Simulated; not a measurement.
## Which is lower?

The two ends of one reaction step of C2H11NSi, closed shell (PBE0-D4/def2-TZVP).

A:

```
15
angstrom
Si -1.9091 -0.3917 0.5187
N -0.6979 -0.9412 -0.5677
C -0.2543 -0.1646 -1.7059
H -1.4997 0.9379 1.0456
H -3.2692 -0.2181 -0.0787
H -2.0094 -1.3905 1.6142
H 1.4205 0.0433 0.7880
C 2.1218 0.7816 1.1774
H -0.6039 -1.9359 -0.6967
H -0.8990 -0.2659 -2.5888
H -0.2305 0.8948 -1.4366
H 0.7634 -0.4423 -1.9943
H 3.1192 0.3469 1.2418
H 1.8013 1.0994 2.1695
H 2.1471 1.6461 0.5137
```

B:

Si1  (-0.946, 0.269, 1.613)
N2  (0.303, -1.254, -0.967)
C3  (0.195, -0.389, -2.129)
H4  (-1.756, 0.877, 2.710)
H5  (-1.779, 0.340, 0.382)
H6  (-0.726, -1.156, 1.974)
H7  (1.106, -1.865, -1.043)
C8  (0.658, 1.211, 1.435)
H9  (-0.512, -1.849, -0.885)
H10  (-0.664, 0.274, -2.004)
H11  (1.083, 0.245, -2.193)
H12  (0.084, -0.909, -3.090)
H13  (1.263, 0.756, 0.650)
H14  (1.221, 1.193, 2.370)
H15  (0.468, 2.255, 1.176)
(Å)

Computed with an electronic-structure code (basis: def2-TZVPP); correlated methods freeze the cores. B3LYP uses VWN-RPA correlation.

Which structure is lower at CCSD(T), and by how much? (Judge from chemistry; the value comes from the calculation.)

The calculation gives: A, by 0.449 eV (electronic energy, against the other). By their contacts, A is a complex of CH₇NSi ([CH3][NH][SiH3]) + CH₄ and B is a complex of CH₆Si ([CH3][SiH3]) + CH₅N ([CH3][NH2]).

All methods give the same order:

```tsv
method	E(B) − E(A) (eV)
SPW92	0.367
PBE-D4	0.389
BLYP-D4	0.466
r2SCAN-D4	0.441
B97M-V	0.433
PBE0-D4	0.406
B3LYP-D4	0.475
r2SCAN0-D4	0.444
BHLYP-D4	0.497
CAM-B3LYP-D4	0.485
wB97X-V	0.439
wB97M-V	0.427
B2PLYP	0.489
PBE-QIDH	0.444
RPA on PBE	0.453
HF	0.560
MP2	0.480
CCSD	0.461
CCSD(T)	0.449
```

T1 diagnostic: at most 0.010.

Labels in which every atom is bracketed show which atoms are joined, not bond orders.

For scale, one of the runs: CCSD(T)/def2-TZVPP, 289 basis functions, launched by `dft run in.yaml --threads 8 --pin off --events-out ev --progress --plain --max-ram 19148MiB`. The run took 93 s on 8 CPU threads of an Arm Neoverse V2 (shared host), with 9 GiB of host memory at its peak.
